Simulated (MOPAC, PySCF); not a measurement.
CH$_{8}$N$_{2}$Si, SMILES `NC[SiH2]N`, neutral singlet in the gas phase. 

Cartesian coordinates (Å):
SMILES: [SiH2](N)CN
```xyz
12

N     -1.8086     0.4762     0.2639
C     -0.7534     0.5789    -0.7648
Si     0.7468    -0.5213    -0.4534
N      1.3738    -0.1568     1.1181
H     -1.3899     0.5453     1.1861
H     -2.2443    -0.4386     0.2221
H     -1.1910     0.3564    -1.7420
H     -0.4326     1.6248    -0.8286
H      1.7318    -0.3482    -1.5609
H      0.3407    -1.9484    -0.3998
H      1.8383     0.7216     1.2916
H      1.7883    -0.8898     1.6716
```
Charge 0, spin multiplicity 1.

All levels are single points at this geometry (B3LYP-D3(BJ)/def2-TZVP); Pople sets use spherical d functions. Orbital energies aren't observables, and empty levels follow the basis.

| level | HOMO (eV) | LUMO (eV) | gap (eV) | dipole (D) | vertical IE, Delta-SCF (eV) |
|---|---|---|---|---|---|
| B3LYP-D3(BJ)/def2-TZVP in PySCF | -6.13 | 0.23 | 6.36 | 1.77 | 8.53 |
| PBE-D3(BJ)/def2-TZVP in PySCF | -4.97 | -0.29 | 4.68 | 1.68 | 8.17 |
| B3LYP/3-21G in PySCF | -5.23 | 1.56 | 6.79 | 2.13 | – |
| B3LYP/6-311+G** in PySCF | -6.19 | -0.38 | 5.81 | 1.83 | – |
| B3LYP/6-31G* in PySCF | -5.72 | 1.02 | 6.74 | 1.88 | 8.27 |
| BP86/6-31G* in PySCF | -4.64 | 0.40 | 5.04 | 1.82 | – |
| M06-2X/6-31G* in PySCF | -7.37 | 1.99 | 9.36 | 1.99 | – |
| SVWN5/6-31G* in PySCF | -4.58 | 0.21 | 4.79 | 1.86 | – |
| HF/3-21G in PySCF | -9.28 | 5.08 | 14.36 | 2.39 | – |
| HF/STO-3G in PySCF | -7.48 | 13.38 | 20.85 | 2.21 | – |
| AM1 in MOPAC | -9.17 | 1.43 | 10.60 | 2.28 | – |
| PM3 in MOPAC | -8.54 | 0.60 | 9.13 | 1.87 | – |
| PM7 in MOPAC | -9.01 | 1.18 | 10.19 | 2.56 | – |
